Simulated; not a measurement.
Species: neutral rubidium. Configuration: [Ar] 3d10 4s2 4p5 5s1 4d1 (not the ground configuration). Method: scalar-relativistic Kohn-Sham, LDA (Slater exchange, Perdew-Wang correlation), spin-polarised, spherical densities, point nucleus; open shells are filled with parallel spins first (spin-orbit coupling, left out, can overturn this in heavy ions); computed with a radial shooting solver on a logarithmic mesh with Libxc functionals.

Normalised radial functions P(r) = r R(r), r in bohr:

```
   r/bohr * 4p up (the largest magnitude, 0.852, reaches the edge; | marks zero)
 0.004588                             *
 0.006219                             *
 0.008496                             *
  0.01151                             |*
   0.0156                             |*
  0.02115                             | *
  0.02866                             |  *
  0.03884                             |   *
  0.05264                             |     *
  0.07135                             |       *
  0.09669                             |       *
    0.131                             |     *
    0.179                             |*
   0.2426                      *      |
   0.3288                *            |
   0.4457                 *           |
    0.604                          *  |
   0.8186                             |           *
    1.109                             |                       *
    1.503                             |                          *
    2.038                             |                    *
    2.762                             |          *
    3.743                             |   *
    5.113                             |*
    6.929                             *
    9.391                             *
    12.73                             *
    17.25                             *
```

4p up: eigenvalue -20.031 eV, 2 radial nodes at r = 0.187, 0.640 bohr, <r> = 1.67 bohr, 90 % of the charge inside 2.53 bohr.

Run time: the run behind this needed 0.2 s on one thread (processor not recorded).
